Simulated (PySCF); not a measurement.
At⁺ (astatine, charge +1) across methods

[Xe] 4f14 5d10 6s1 6p5, high-spin 3P determinant (an excited configuration). Computed with PySCF 2.14 in aug-cc-pwCVTZ-DK3 (11s10p8d5f1g, 125 functions), with scalar relativity by spin-free X2C-1e.

```tsv
method	E (hartree)	mean ε 6s α (eV)	mean ε 6p α (eV)	mean ε 6p β (eV)	Σ⟨r²⟩ (bohr²)	⟨S²⟩
PBE	-22870.46	-29.308	-15.800	-14.524	65.41	2.004
LDA	-22856.76	-29.540	-15.928	-14.768	65.28	2.002
UHF	-22863.80723	-37.395	-20.324	-16.610	66.40	2.021
PBE0	-22870.08	-31.572	-17.134	-15.350	65.40	2.006
```

**Question.** Estimate the same row for r2SCAN.

**Answer.** E (hartree) = -22870.28; mean ε 6s α (eV) = -30.283; mean ε 6p α (eV) = -16.297; mean ε 6p β (eV) = -14.619; Σ⟨r²⟩ (bohr²) = 65.36; ⟨S²⟩ = 2.010.

Spin-orbit coupling, absent here, splits the open shell strongly.
